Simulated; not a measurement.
The numbers below are computed, except where a source is named.
Ra39+, 49 electrons, occupied as [Kr] 4d10 4f3.

Code: a radial shooting solver on a logarithmic mesh with Libxc functionals. Model: scalar-relativistic Kohn-Sham, exchange-only LDA, spin-polarised, spherical densities, point nucleus; open shells are filled with parallel spins first (spin-orbit coupling, left out, can overturn this in heavy ions).

Energy parts (hartree):
| part | energy |
|---|---|
| total | -24069.9835 |
| kinetic | 27981.7151 |
| electron-nucleus | -57683.3483 |
| Hartree | 5983.9763 |
| exchange | -352.3265 |

Orbitals (lengths in bohr, moments of r in powers of bohr):
orbital	occ.	eigenvalue (hartree)	<r^2>
1s up	1	-3886.011	0.0002961
1s down	1	-3886.012	0.0002961
2s up	1	-761.5609	0.004451
2s down	1	-761.5501	0.004451
2p up	3	-650.7547	0.003898
2p down	3	-650.7454	0.003898
3s up	1	-232.0378	0.02829
3s down	1	-231.8533	0.02827
3p up	3	-200.8462	0.02978
3p down	3	-200.6554	0.02975
3d up	5	-172.2052	0.02464
3d down	5	-172.0552	0.02460
4s up	1	-95.33857	0.1206
4s down	1	-95.08547	0.1208
4p up	3	-84.40759	0.1346
4p down	3	-84.17023	0.1348
4d up	5	-73.25640	0.1383
4d down	5	-73.02056	0.1386
4f up	3	-62.19180	0.1208
4f down	0	-61.91767	0.1212

The highest occupied level is 4f up at -1692.3 eV. Spin moment in Bohr magnetons: 3. Summed over all electrons, <r^2> = 3.310 bohr^2, which gives a Langevin (diamagnetic) susceptibility term of -2.62 x 10^-6 cm^3/mol.

The calculation behind this needed 0.2 s on one thread (processor not recorded).
